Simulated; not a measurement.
All-electron atom: No65+ in [Kr] 4d1.

Calculated with a radial shooting solver on a logarithmic mesh with Libxc functionals: Dirac Kohn-Sham, PBEsol, spin-unpolarised, spherical densities, point nucleus; open shells fill j = l - 1/2 first.

Energy parts (eV):
total: -902813.97
kinetic: 1220031.60
electron-nucleus: -2262020.98
Hartree: 150304.45
exchange-correlation: -11129.03

Orbitals (lengths in bohr, moments of r in powers of bohr; <r^-3> diverges for s and p1/2):
orbital,occ.,eigenvalue (eV),<r>,<r^-3>,small-component weight
1s1/2,2,-153993.5,0.01158,-,1.64e-01
2s1/2,2,-33191.71,0.04767,-,3.95e-02
2p1/2,2,-32226.97,0.03799,-,3.96e-02
2p3/2,4,-25719.39,0.04967,51870,3.19e-02
3s1/2,2,-11458.93,0.1235,-,1.41e-02
3p1/2,2,-11040.08,0.1152,-,1.40e-02
3p3/2,4,-9449.282,0.1350,14030,1.18e-02
3d3/2,4,-8847.972,0.1155,2524,1.16e-02
3d5/2,6,-8543.777,0.1211,1819,1.11e-02
4s1/2,2,-5460.723,0.2480,-,6.36e-03
4p1/2,2,-5273.396,0.2427,-,6.26e-03
4p3/2,4,-4729.186,0.2713,5043,5.53e-03
4d3/2,1,-4462.756,0.2575,917.3,5.34e-03
4d5/2,0,-4356.812,0.2649,648.5,5.18e-03

The highest occupied level is 4d3/2 at -4462.8 eV. For comparison, the ionisation energy in NIST's Atomic Spectra Database is 4500 eV (theoretical). In exact Kohn-Sham theory the highest level is minus the ionisation energy, but local and semilocal functionals leave it too shallow, through self-interaction and a potential that decays too fast; potentials with the right tail come closer. Summed over all electrons, <r^2> = 1.021 bohr^2, which gives a Langevin (diamagnetic) susceptibility term of -0.809 x 10^-6 cm^3/mol.

Beside tabulated values, note that spin-unpolarised runs miss the spin-polarisation part of the exchange energy of open shells.

Run time: the calculation behind this took 0.13 s of wall time on one thread (processor not recorded).
